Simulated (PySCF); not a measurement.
Job file and geometry (Å, from GFN2-xTB) of an NMR shielding run on SMILES C[NH][Ge@H]([CH3])[N](C)C, C4H14GeN2, GIAO PBE0/pcSseg-1 NMR shielding, non-relativistic, gas phase (PySCF); density fitting, a coarse starting grid and PySCF grid level 2 are the driver's defaults:

```
$ OMP_NUM_THREADS=1 python probes_run.py task.json out

{"job": {"kind": "nmr", "xc": "PBE0", "basis": "pcSseg-1"}, "charge": 0, "multiplicity": 1}
C      2.478611    -0.521282     0.906690
N      1.720447     0.591851     0.362448
Ge     0.356930     0.345901    -0.822797
C     -0.272928     2.168420    -1.309990
N     -0.799346    -0.751454     0.089657
C     -1.234348    -0.370224     1.413654
C     -1.811557    -1.495427    -0.621468
H      1.792850    -1.351417     1.063846
H      3.284212    -0.858801     0.245437
H      2.915132    -0.239810     1.868000
H      2.321250     1.383487     0.180060
H      0.684082    -0.502466    -2.051984
H     -1.165975     2.109751    -1.925036
H     -0.510490     2.726970    -0.408727
H      0.484651     2.714386    -1.862591
H     -1.438307    -1.265009     2.010031
H     -2.148456     0.239032     1.396233
H     -0.441074     0.198383     1.894859
H     -2.027129    -2.427338    -0.089284
H     -2.753283    -0.938124    -0.721944
H     -1.444191    -1.739887    -1.617568
```

Question: What does the program print?

Answer: 
```
coarse grid: 72984 points
cycle   1  E = -2346.4153367689  dE = -2.176e-01  |g| = 9.918e-01  |ddm| = 3.979e+00
cycle   2  E = -2346.3428998910  dE =  7.244e-02  |g| = 1.130e+00  |ddm| = 1.321e+00
cycle   3  E = -2346.5189783166  dE = -1.761e-01  |g| = 1.513e-01  |ddm| = 8.776e-01
cycle   4  E = -2346.5229887567  dE = -4.010e-03  |g| = 6.276e-02  |ddm| = 1.566e-01
cycle   5  E = -2346.5237308142  dE = -7.421e-04  |g| = 8.610e-03  |ddm| = 5.536e-02
cycle   6  E = -2346.5237481245  dE = -1.731e-05  |g| = 2.617e-03  |ddm| = 1.162e-02
cycle   7  E = -2346.5237494201  dE = -1.296e-06  |g| = 1.102e-03  |ddm| = 2.979e-03
final grid: 155064 points
cycle   8  E = -2346.5237708078  dE =  2.854e-07  |g| = 1.715e-03  |ddm| = 3.050e-03
cycle   9  E = -2346.5237697758  dE =  1.032e-06  |g| = 2.801e-03  |ddm| = 3.595e-03
cycle  10  E = -2346.5237714285  dE = -1.653e-06  |g| = 1.002e-04  |ddm| = 2.274e-03
cycle  11  E = -2346.5237714310  dE = -2.412e-09  |g| = 2.235e-05  |ddm| = 1.158e-04
cycle  12  E = -2346.5237714310  dE = -7.731e-11  |g| = 3.587e-06  |ddm| = 1.582e-05
converged SCF energy = -2346.5237714310

GIAO shielding tensors (ppm)
atom      isotropic    diamagn.    paramagn.     s11        s22        s33       span
  0 C      154.264     243.726     -89.462    127.912    146.812    188.067     60.156
  1 N      243.048     325.437     -82.390    202.465    254.988    271.689     69.224
  2 Ge    1294.991    2758.858   -1463.866   1223.625   1282.814   1378.535    154.909
  3 C      190.041     253.050     -63.010    183.608    188.469    198.045     14.437
  4 N      241.706     330.816     -89.110    207.701    246.891    270.526     62.825
  5 C      147.423     247.266     -99.843    120.334    135.729    186.204     65.870
  6 C      144.604     244.657    -100.052    118.945    129.329    185.540     66.595
  7 H       28.822      31.169      -2.347     23.316     28.944     34.205     10.890
  8 H       28.983      28.580       0.403     23.312     26.398     37.240     13.929
  9 H       28.891      28.559       0.332     23.636     26.254     36.782     13.147
 10 H       32.115      34.431      -2.316     21.522     31.436     43.387     21.864
 11 H       26.583      31.477      -4.894     20.379     21.598     37.773     17.394
 12 H       31.658      30.993       0.664     26.276     29.087     39.610     13.334
 13 H       31.486      32.119      -0.633     26.463     29.394     38.602     12.140
 14 H       31.718      30.163       1.555     26.460     28.806     39.887     13.427
 15 H       29.327      30.722      -1.395     24.748     26.400     36.831     12.083
 16 H       29.487      31.248      -1.761     24.345     27.318     36.798     12.453
 17 H       28.228      32.581      -4.354     22.351     28.567     33.765     11.414
 18 H       29.019      29.395      -0.377     24.044     26.261     36.751     12.707
 19 H       29.294      29.762      -0.468     24.070     27.258     36.554     12.484
 20 H       28.822      30.661      -1.839     23.781     27.151     35.533     11.751
```

Relativistic effects, spin–orbit coupling among them, are left out; they matter for Ge and for the light atoms bonded to it.

Size and cost of the density-fitted run: 213 basis functions, 82 s wall time on 1 thread of an Arm Neoverse N1, shared host; peak memory 0.89 GiB.
